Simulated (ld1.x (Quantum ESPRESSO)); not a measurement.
Building the PAW potential for Cl (Z = 17) (PBE, scalar-relativistic).

* Element: chlorine
* Generator: ld1.x (Quantum ESPRESSO) 7.5
* Type: PAW
* Functional: PBE
* Relativity: scalar-relativistic
* Frozen core: [Ne]
* Valence charge: 7
* Reference configuration: 3s2 3p5
* Partial waves: 3s (bound): rcut 0.35, rcutus 0.45 bohr; 3s channel at 1.35 Ry: rcut 0.35, rcutus 0.45 bohr; 3p (bound): rcut 1.10, rcutus 1.20 bohr; 3p channel at 0.85 Ry: rcut 1.10, rcutus 1.20 bohr; 3d channel at -0.15 Ry: rcut 1.00, rcutus 1.25 bohr; 3d channel at 0.2 Ry: rcut 1.00, rcutus 1.25 bohr
* Local potential: all-electron potential smoothed inside 0.35 bohr (lloc = -1)
* Core correction: Bessel-smoothed model core, default radius (core density twice the valence density)
* Augmentation charge: BESSEL, radius 0.25 bohr

Task: Is a potential produced?

Result: No. ld1.x (Quantum ESPRESSO) 7.5 stopped with "compute_chi: chi too large beyond r_c": the function χ = (ε − T − V_loc)φ does not vanish beyond the cutoff radius. The 3s radius of 0.45 bohr lies inside the outermost node of the all-electron wave at 0.55 bohr.

The calculation behind this lasted 0.09 s of wall time on one thread (processor not recorded).
